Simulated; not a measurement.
Input (PBE/def2-TZVP):

Input:
```yaml
crystal:
  periodic: [false, false, false]
  atoms:
    - {symbol: Be, position_ang: [0.00000000, 0.00000000, 0.00000000]}
    - {symbol: H, position_ang: [0.00000000, 0.00000000, 1.33008694]}
    - {symbol: H, position_ang: [-0.00000000, -0.00000000, -1.33008694]}
basis:
  gaussian:
    orbitals: def2-TZVP
hamiltonian:
  xc: {name: PBE}
relax: {f_tol: 0.003, max_steps: 100}
```

End of the output:

```
integrals: 0.00 GiB planned
229 factors; their error is unknown
mean field: 0.05 GiB planned
mean field evaluation 1: about -430.7831 eV, gradient 1.4e1 eV
mean field evaluation 2: about -431.4085 eV, gradient 6.1e0 eV
mean field evaluation 4: about -431.5801 eV, gradient 6.4e-2 eV
mean field evaluation 8: about -431.5777 eV, gradient 4.7e-4 eV
mean field -431.57766338 eV, -15.8601865953 hartree, gradient 2.2e-5 eV, S^2 0.000000; 0 other end points of the search recorded, 0 dependent functions left out
the calculation of the forces begins
reference -431.57770407 eV, -15.8601880907 hartree; 3, 3 occupied and 28, 28 virtual orbitals, 229 factors
relax step   1: F+E_penalty+E_count = -431.57766338 eV  Δ(F+E_penalty+E_count) = +0.000e0 eV  max|allowed force component| = 2.017e-1 eV/Å  Δτ_max = 0.0000 Å  (20 SCF iters, accepted)
these checks for a lower state are left out or cut short: starts, cluster_reference, orbital_swaps, neighbouring_geometries, increment
integrals: 0.00 GiB planned
229 factors; their error is unknown
mean field: 0.05 GiB planned
mean field evaluation 16: about -431.5802 eV, gradient 7.8e-5 eV
mean field -431.58017449 eV, -15.8602788768 hartree, gradient 7.8e-5 eV, S^2 0.000000; 0 other end points of the search recorded, 0 dependent functions left out
the calculation of the forces begins
reference -431.58021514 eV, -15.8602803708 hartree; 3, 3 occupied and 28, 28 virtual orbitals, 229 factors
relax step   2: F+E_penalty+E_count = -431.58017449 eV  Δ(F+E_penalty+E_count) = -2.511e-3 eV  max|allowed force component| = 5.677e-2 eV/Å  Δτ_max = 0.0098 Å  (19 SCF iters, accepted)
these checks for a lower state are left out or cut short: starts, cluster_reference, orbital_swaps, neighbouring_geometries, increment
integrals: 0.00 GiB planned
229 factors; their error is unknown
mean field: 0.05 GiB planned
mean field -431.58039694 eV, -15.8602870520 hartree, gradient 2.2e-5 eV, S^2 0.000000; 0 other end points of the search recorded, 0 dependent functions left out
the calculation of the forces begins
reference -431.58043758 eV, -15.8602885455 hartree; 3, 3 occupied and 28, 28 virtual orbitals, 229 factors
relax step   3: F+E_penalty+E_count = -431.58039694 eV  Δ(F+E_penalty+E_count) = -2.225e-4 eV  max|allowed force component| = 5.205e-4 eV/Å  Δτ_max = 0.0039 Å  (18 SCF iters, accepted)
integrals: 0.00 GiB planned
229 factors; their error is unknown
mean field: 0.05 GiB planned
mean field evaluation 32: about -431.5804 eV, gradient 6.1e-3 eV
mean field -431.58039694 eV, -15.8602870520 hartree, gradient 2.1e-5 eV, S^2 0.000000; 1 other end points of the search recorded, 0 dependent functions left out
the calculation of the forces begins
reference -431.58043758 eV, -15.8602885455 hartree; 3, 3 occupied and 28, 28 virtual orbitals, 229 factors
Total energy: -431.58043758 eV, -15.8602885455 hartree
Atom 0 at     0.000000    -0.000000     0.000000 Å, force    -0.000000    -0.000000     0.000000 eV/Å
Atom 1 at    -0.000000     0.000000     1.343733 Å, force     0.000000     0.000000     0.000521 eV/Å
Atom 2 at    -0.000000     0.000000    -1.343733 Å, force     0.000000    -0.000000    -0.000521 eV/Å
Dipole moment:     0.000000     0.000000    -0.000000 e Å
```
